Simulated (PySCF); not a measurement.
Compound: Cu(IH)Me, C4H7CuN2 (singlet state).
Bonds: Cu1–C2, Cu1–C11, C2–N3, C2–N6, N3–C4, C4–C5, C5–N6. Hydrogens: H7 on N3; H8 on C4; H9 on C5; H10 on N6; H12, H13, H14 on C11.

Probes without a nucleus sit at each ring's centroid and 1 Å off its mean plane on both sides; NICS is minus the shielding there, NICSzz its component along the normal. Level: GIAO B3LYP/pcSseg-1 (pcSseg-2 on Cu) (PySCF, non-relativistic, gas phase) on the PBE0-D3(BJ)/def2-SVP geometry, one conformer.

Ring bond lengths (Å): C2–N3 1.353, N3–C4 1.378, C4–C5 1.359, C5–N6 1.378, N6–C2 1.353.

What do the NICS probes read (ppm)?

| ring | type | NICS(0) | NICS(1), two faces | NICS(1)zz, two faces | rms pucker (Å) | centre to ring atoms, mean (Å) |
| --- | --- | --- | --- | --- | --- | --- |
| C2–N3–C4–C5–N6 | 5-membered ring with 2 N | -13.7 | -10.5 / -10.5 | -27.5 / -27.5 | 0.00 | 1.16 |

What can be read from them?

- C2–N3–C4–C5–N6: mean NICS(1)zz -27.5 ppm, shielded.

At the first NICS(1) probe listed for ring C2–N3–C4–C5–N6, 1 Å off the ring, what do the in-plane components average?

The isotropic value is a third of the trace: (3 × -10.5 − (-27.5))/2 = -2.0 ppm.

What are the shieldings of the ring atoms and their hydrogens in the same run (means over atoms taken as equivalent)?

```tsv
atoms	environment	σ isotropic (ppm)
C2	carbon bonded to Cu and 2 N	-6.7
N3 (×2)	nitrogen bonded to 2 C and H	60.6
C4 (×2)	carbon bonded to C, N and H	59.5
H7 (×2)	hydrogen on nitrogen	23.08
H8 (×2)	hydrogen on carbon	24.64
```

How do the values depend on the level or the medium?

```
                               level  NICS(0), C2–N3–C4–C5–N6  mean NICS(1)zz, C2–N3–C4–C5–N6
B3LYP/pcSseg-1 (pcSseg-2 on Cu), gas                    -13.7                           -27.5
  PBE/pcSseg-1 (pcSseg-2 on Cu), gas                    -13.7                           -26.9
 PBE0/pcSseg-1 (pcSseg-2 on Cu), gas                    -14.0                           -28.1
```

The geometry is the same throughout.

On Arm Neoverse V1, one thread, no GPU (shared host), this took 36 s and 1.3 GiB of memory at its peak. This is the whole shielding run at B3LYP/pcSseg-1 (pcSseg-2 on Cu), SCF included.
